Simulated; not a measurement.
Reactions of C₂H₅BO₂, SMILES `CB(O)C=O`.

Program: an electronic-structure code. Geometries: PBE0-D4/def2-TZVP. ΔE: electronic, gas phase. CCSD(T)/CBS adds triple-zeta CCSD(T) − MP2 to the extrapolated MP2 energy (def2 sets, frozen cores). This one scheme is used for every species. Double bonds are as drawn, so ΔE can hold a change between cis and trans. Each species was taken in one conformer, which may not be the lowest.

Task: Order these by ΔE at CCSD(T)/CBS, lowest first. (Best estimate.)
A. `CB(O)C=O` + `FCS` → `O=CC(F)S` + `CBO`
B. `CB(O)C=O` + CH₃NH₂ → `CNB(C)O` + `C=O`
C. `CB(O)C=O` + CH₃NH₂ → `CB(O)CN` + `C=O`
D. `CB(O)C=O` + `CC(=N)F` → `CB(O)F` + `CC(=N)C=O`
E. `CB(O)C=O` + `C/C=C/O` → `C/C=C(\O)C=O` + `CBO`
F. `CB(O)C=O` + `O[B-]1(O)OC(C(F)(F)F)=CC(C(F)(F)F)=[O+]1` → `C[B-]1(O)OC(C(F)(F)F)=CC(C(F)(F)F)=[O+]1` + `O=CB(O)O`

Result: D (-41.9 kcal/mol), B (-23.8 kcal/mol), F (-4.8 kcal/mol), E (+1.1 kcal/mol), C (+3.1 kcal/mol), A (+6.0 kcal/mol).

Largest T1 diagnostic: 0.015, for `O[B-]1(O)OC(C(F)(F)F)=CC(C(F)(F)F)=[O+]1`.

Wall-clock times of runs on species here: PBE0-D4/def2-TZVP vibrational analysis (11 runs), 4 s to 2.7 min each. They ran on 2 threads of various Arm Neoverse and Intel Xeon processors (where recorded). Some shared hosts; development build.
